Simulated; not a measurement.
Lr+, 102 electrons, occupied as [Rn] 5f14 7s2 (the NIST ground configuration).

All-electron calculation, scalar-relativistic Kohn-Sham, r2SCAN, spin-unpolarised, spherical densities, finite nucleus; meta-GGA in the generalised Kohn-Sham scheme; Fermi nuclear charge, rms radius 5.95 fm (estimated from 0.836 A^(1/3) + 0.57 fm). Program: a radial shooting solver on a logarithmic mesh with Libxc functionals.

Energy parts (eV):
part                       energy
total                 -1020329.74
kinetic                1268460.33
electron-nucleus      -2645474.50
Hartree                 372516.38
exchange-correlation    -15831.94

Orbitals (lengths in bohr, moments of r in powers of bohr; r(max) is where P^2 peaks):
orbital  occ.  eigenvalue (eV)   <1/r>      <r>       <r^4>    r(max)
1s          2        -153916.2   153.0  0.01142   1.045e-07  0.006490
2s          2        -30163.50   36.17  0.04789  0.00001344   0.04014
2p          6        -23889.48   27.99  0.04633  0.00001405   0.03566
3s          2        -7903.421   13.15   0.1240   0.0004727    0.1147
3p          6        -6200.391   10.91   0.1311   0.0006260    0.1205
3d         10        -4972.772   9.950   0.1202   0.0004942   0.09926
4s          2        -2155.280   5.761   0.2657    0.009037    0.2543
4p          6        -1600.532   4.896   0.2913     0.01344    0.2774
4d         10        -1130.278   4.405   0.3010     0.01648    0.2799
4f         14        -664.7552   4.059   0.2898     0.01624    0.2389
5s          2        -511.2280   2.668   0.5373      0.1449    0.5156
5p          6        -332.9960   2.251   0.6115      0.2497    0.5795
5d         10        -169.3449   1.900   0.7026      0.4713    0.6430
6s          2         -80.2810   1.135    1.176       3.457     1.075
6p          6         -38.7737  0.8630    1.499       9.844     1.314
5f         14         -20.1620   1.351   0.9862       2.990    0.7610
7s          2         -11.5281  0.3885    3.208       197.7     2.812

The highest occupied level is 7s at -11.528 eV. The electron density at the nucleus is 1.781e+07 e/bohr^3 (large components only). The density falls to 0.001 e/bohr^3 at r = 4.59 bohr.

The run behind this took 0.17 s (wall time) on one thread (processor not recorded).
